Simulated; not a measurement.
Polarisability of the radium ion Ra+, [Rn] 7s1, at imaginary frequency. All-electron calculation, scalar-relativistic Kohn-Sham, LDA (Slater exchange, VWN5 correlation), spin-unpolarised, spherical densities, finite nucleus; Fermi nuclear charge, rms radius 5.7211 fm. Program: a radial shooting solver on a logarithmic mesh with Libxc functionals. Response by self-consistent Sternheimer equations with the Hartree and adiabatic LDA kernel, the relativistic mass of each level held fixed and spin-orbit coupling left out.

w (hartree)  alpha1(iw) (bohr^3)  alpha2(iw) (bohr^5)
0.00266                    92.53                 2439
0.0143                     91.48                 2344
0.0360                     86.10                 1950
0.0697                     72.79                 1355
0.118                      53.80                885.0
0.186                      36.54                580.8
0.280                      24.66                375.9
0.413                      17.08                236.3
0.605                      11.83                144.0
0.892                      7.820                83.95
1.35                       4.764                45.41
2.12                       2.634                21.82
3.59                       1.273                8.795
6.94                      0.4729                2.676
17.5                      0.1086               0.4654

Static values: alpha1 = 92.56 bohr^3 (13.72 angstrom^3; uncoupled 130.7), alpha2 = 2443 bohr^5, alpha3 = 31340 bohr^7. C6 = 1029, C8 = 98260, triple-dipole C9 = 63940 atomic units. One-pole (London) frequency 4 C6 / (3 alpha1^2) = 0.160 hartree, against 0.292 for minus the highest occupied eigenvalue.

Run time: the run behind this took 1.2 s of wall time on one thread (processor not recorded).
